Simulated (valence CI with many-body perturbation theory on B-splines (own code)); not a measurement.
**Fl101+ in three bases**

Calculated by valence CI with perturbative core correlation (CI+MBPT): three valence electrons over a frozen Dirac-Fock core [Ne], radial functions for each j: 9 s, 9 p, 8 d, 6 f, 3 g, 1 h, with the one-electron correlation potential Σ1 (screened to all orders), the two-electron term Σ2, the three-electron term Σ3, Breit, model QED; selected single and double excitations, second order for the rest, scaled by the run's own slope (own B-spline code, finite nucleus).

No measured spectrum was set against this ion. As an estimate, large intervals hold to a few tenths of a per cent, small ones and those within an open d or f shell to about a per cent. The start configuration was taken from a lighter ion of the sequence.

The reference run has the lowest level (3s^2 3p1/2) J=1/2 and an ionisation energy of 20616.5 eV. Its largest variational space holds 8861 state functions.

Levels are named by their leading jj configuration (3d3/2^4 stands for four electrons in 3d with j = 3/2), which in mixed levels can hold well under half, so a name can repeat and another be missing. Letters in brackets count levels of one name in rising energy.

Changed runs:
A. basis 6 s, 6 p, 5 d, 3 f, 1 g
B. basis 5 s, 5 p, 4 d, 2 f

Excitation energies of the reference run in × 10³ cm⁻¹, and shifts in cm⁻¹:

| Level | Reference | A | B |
| --- | --- | --- | --- |
| (3s 3p1/2^2) J=1/2 | 2660.0 | -89 | -207 |
| (3s^2 3p3/2) J=3/2 | 27073 | +51 | -80 |
| (3s 3p1/2 3p3/2) J=3/2 [a] | 29246 | -142 | -745 |
| (3s 3p1/2 3p3/2) J=5/2 | 29510 | +203 | +2.2 |
| (3s 3p1/2 3p3/2) J=3/2 [b] | 29723 | +108 | -106 |
| (3s 3p1/2 3p3/2) J=1/2 | 29937 | +140 | +60 |
| (3s^2 3d3/2) J=3/2 | 30449 | +377 | +941 |
| (3s 3p1/2 3d3/2) J=3/2 [a] | 32146 | -73 | -603 |
| (3s 3p1/2 3d3/2) J=5/2 | 32444 | +311 | +252 |
| (3p1/2^2 3p3/2) J=3/2 | 32445 | -1.9 | -260 |
| (3s 3p1/2 3d3/2) J=1/2 | 32890 | +386 | +569 |
| (3s 3p1/2 3d3/2) J=3/2 [b] | 33093 | +360 | +890 |
| Ionisation energy (eV) | 20616.5 | -0.014 | -0.089 |

Timing: 3 timed runs behind this needed 9.2 to 17 s of wall time each, on one thread of Arm Neoverse V1. The hosts were shared with other jobs.
